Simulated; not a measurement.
Reactions of C₂H₈B₂O, SMILES `BCB(C)O`.

Gas-phase electronic energies from the program, PBE0-D4/def2-TZVP geometries. CBS: MP2 limit from def2 TZ/QZ plus the TZ coupled-cluster correction, frozen cores. DFT in def2-TZVPP. B3LYP here is the variant with VWN-RPA as its local correlation; programs differ in this. One conformer a species, not always the lowest.

| reaction | CCSD(T)/CBS(def2) (eV) |
| --- | --- |
| `BCB(C)O` + `C=C(S)Cl` → `BSC(=C)Cl` + `CB(C)O` | -0.86 |
| `BCB(C)O` + `NB(O)Cl` → `BOB(N)Cl` + `CB(C)O` | -1.07 |
| `BCB(C)O` + `O[SiH](F)[SiH3]` → `B[Si](O)(F)[SiH3]` + `CB(C)O` | ? |
| `BCB(C)O` + `OB[SiH2][AlH2]` → `BOB[SiH2][AlH2]` + `CB(C)O` | -1.00 |

Q: Fill in the missing values. (An estimate is asked.)

A: The calculation gave: `BCB(C)O` + `O[SiH](F)[SiH3]` → `B[Si](O)(F)[SiH3]` + `CB(C)O`: +0.48 eV.

Largest T1 diagnostic: 0.017, for `BOB[SiH2][AlH2]`.

Wall-clock times of runs on species here: PBE0-D4/def2-TZVP vibrational analysis (9 runs), 63 s to 5 min each. They ran on 2 to 4 threads of various AMD EPYC and Arm Neoverse processors (where recorded). Some shared hosts; development build.
